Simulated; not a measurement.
Input:

Input:
```yaml
crystal:
  periodic: [false, false, false]
  atoms:
    - {symbol: Nb, position_ang: [0.33012928, 0.36377529, -0.22728905]}
    - {symbol: O, position_ang: [-0.88446054, 1.26817127, -0.98382573]}
    - {symbol: Cl, position_ang: [-0.37997744, -1.47412690, 1.01114454]}
basis:
  gaussian:
    orbitals: def2-TZVPD
hamiltonian:
  xc: {name: wB97M-V}
total_charge: -1
magnetization: {spin_polarized: true, initial_magnetization: 3}
```

Q: Predict the final energy.

A: -592.43155 Eh (wB97M-V/def2-TZVPD). The basis has 126 functions.
